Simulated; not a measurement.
Cost and result for the atomization energy of C$_{2}$H$_{7}$FGaNO, SMILES `C[N](C)[Ga]([OH])[F]` (13 atoms, 12 bonds).

Z-matrix (Å, degrees):
```
C
N 1 1.441
H 1 1.099 2 111.3
H 1 1.091 2 110.8 3 -120.1
H 1 1.099 2 111.3 3 119.8
C 2 1.442 1 114.4 3 -60.0
Ga 2 1.794 1 122.9 3 119.8
H 6 1.099 2 111.3 1 60.0
H 6 1.099 2 111.3 1 -59.8
H 6 1.092 2 111.0 1 -179.9
O 7 1.773 2 123.5 1 -179.9
F 7 1.756 2 119.0 1 0.2
H 11 0.960 7 112.9 2 -180.0
```

The species carries charge 0 and has multiplicity 1. Correlated methods include outer-core shells of Ga, which these sets cover unevenly. Scalar relativity is left out up to krypton. All single points use the PBE0-D4/def2-TZVP geometry. It is one conformer, not always the lowest. Program: an electronic-structure code. All runs use 2 threads of an AMD EPYC 7R13 on a shared host and a share of an NVIDIA H100 80 GB. Times are those of one run each, without the atoms' runs, and a repeat can differ threefold. Electronic energies, without spin–orbit coupling; frozen cores. CCSD(T)/CBS adds CCSD(T) − MP2 in def2-TZVPP to the MP2 limit, and its time is that of the two runs behind it. T1 = 0.013. With those shells the extrapolation isn't a true limit. B3LYP takes the VWN-RPA correlation (the form of Gaussian; ORCA's B3LYP/G).

CCSD(T)/CBS is a level of theory with its own doubt, some kJ/mol a heavy atom from the limit and from the frozen cores, so smaller differences don't rank the functionals.

```
                             level  functions  wall time
                PBE0-D4/def2-TZVPP        301      2.2 s
   PBE-D4/def2-TZVPP (with forces)        301      2.4 s
 B3LYP-D4/def2-TZVPP (with forces)        301      2.7 s
r2SCAN-D4/def2-TZVPP (with forces)        301      2.9 s
                ωB97X-V/def2-TZVPP        301      3.8 s
                 B2PLYP/def2-TZVPP        301      3.9 s
                CCSD(T)/def2-TZVPP        301        6 s
  ωB97M-V/def2-TZVPP (with forces)        301      6.5 s
                    MP2/def2-QZVPP        584      6.5 s
                 CCSD(T)/CBS(def2)          –       13 s
```

Question: What atomization energy does each give, and how far from CCSD(T)/CBS? (Best estimate.)

Answer: Computed: 
```
                             level  atomization (kcal/mol)  difference from CCSD(T)/CBS  per bond
                PBE0-D4/def2-TZVPP                  1144.1                         -6.8      -0.6
   PBE-D4/def2-TZVPP (with forces)                  1169.8                         18.9       1.6
 B3LYP-D4/def2-TZVPP (with forces)                  1142.8                         -8.1      -0.7
r2SCAN-D4/def2-TZVPP (with forces)                  1147.2                         -3.7      -0.3
                ωB97X-V/def2-TZVPP                  1150.3                         -0.6      -0.1
                 B2PLYP/def2-TZVPP                  1135.6                        -15.3      -1.3
                CCSD(T)/def2-TZVPP                  1122.3                        -28.6      -2.4
  ωB97M-V/def2-TZVPP (with forces)                  1146.6                         -4.3      -0.4
                    MP2/def2-QZVPP                  1164.8                         13.9       1.2
                 CCSD(T)/CBS(def2)                  1150.9                          0.0       0.0
```

In def2-TZVPP, CCSD(T) changes the Hartree–Fock value by +312.6 kcal/mol (the triples alone add +18.1 kcal/mol) and MP2 changes it by +337.9 kcal/mol; breaking electron pairs costs correlation energy, which Hartree–Fock lacks. From PBE to PBE0 (25 % exact exchange), in def2-TZVPP and without D4, the atomization energy moves by −24.8 kcal/mol: exact exchange takes away binding that semilocal exchange gives to molecules. The D4 term adds +10.1 kcal/mol with B3LYP and +5.4 kcal/mol with PBE0; it sums over pairs of atoms, weighted by their polarisabilities, and B3LYP, whose exchange is more repulsive, gets the larger term.
